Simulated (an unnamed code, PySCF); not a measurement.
Reaction R1 → P1, each structure at its B3LYP-D3(BJ)/def2-TZVP stationary point, reached from a drawn start; harmonic modes at that level show minima.
R1, FGeH7OSi (SMILES F.[SiH3][O][GeH3]) (charge 0, multiplicity 1):
```csv
atom,x (Å),y (Å),z (Å)
Si,1.6257,-0.1018,-0.1601
O,0.0260,0.0487,0.2438
Ge,-1.4690,-0.0966,-0.7706
H,1.9825,0.9021,-1.1900
H,2.4114,0.1171,1.0694
H,1.8828,-1.4550,-0.7065
H,-1.4718,-1.5146,-1.3597
H,-2.6189,0.1516,0.2042
H,-1.3674,0.9710,-1.8695
F,-0.6469,0.5856,2.7089
H,-0.3544,0.3918,1.8300
```
P1, FGeH7OSi (SMILES O[SiH3].[F][GeH3]) (charge 0, multiplicity 1):
| atom | x (Å) | y (Å) | z (Å) |
|---|---|---|---|
| F | -0.2859 | -0.7990 | -1.7244 |
| Ge | -1.8895 | -0.2049 | -1.2515 |
| H | -2.8687 | -1.0741 | -2.0485 |
| H | -1.9159 | 1.2693 | -1.6607 |
| H | -1.9745 | -0.4274 | 0.2602 |
| Si | 1.6043 | 0.1872 | 1.4472 |
| O | 1.1803 | 0.8132 | -0.0160 |
| H | 2.8255 | -0.6521 | 1.3644 |
| H | 0.5162 | -0.6488 | 2.0185 |
| H | 1.8532 | 1.3399 | 2.3373 |
| H | 0.9551 | 0.1967 | -0.7264 |

P less R. No zero-point or thermal terms; no spin–orbit coupling. One arrangement of each flexible species, with no search for the lowest. No counterpoise correction.

Frozen-core correlation throughout. In cc and def2 sets filled d and f shells under p-block atoms count as core. CBS(a, b) extrapolates the correlation energy as X⁻³ and adds the Hartree–Fock energy of set b.

Codes used: the unnamed code with Gaussian orbitals; PySCF for M06-2X and the D3/D4 terms. All values are computed, each at the level named.

The comparison value is -7.2 kJ/mol (MP2/CBS(def2-TZVPPD, def2-QZVPPD) + ΔCCSD(T)/def2-TZVPPD). It is a level with limits of its own, not the exact answer.

Question: Order these levels by how close they come to the comparison value for the reaction energy, closest first: r2SCAN-D3(BJ)/def2-TZVPPD, CCSD(T)/def2-SVPD, HF/def2-TZVPPD, PBE/def2-TZVPPD, M06-2X/def2-TZVPPD. Give each level's value less the comparison value.

Answer: M06-2X/def2-TZVPPD (0.3 kJ/mol), PBE/def2-TZVPPD (-1.5 kJ/mol), r2SCAN-D3(BJ)/def2-TZVPPD (-2.1 kJ/mol), CCSD(T)/def2-SVPD (4.3 kJ/mol), HF/def2-TZVPPD (-9.2 kJ/mol)
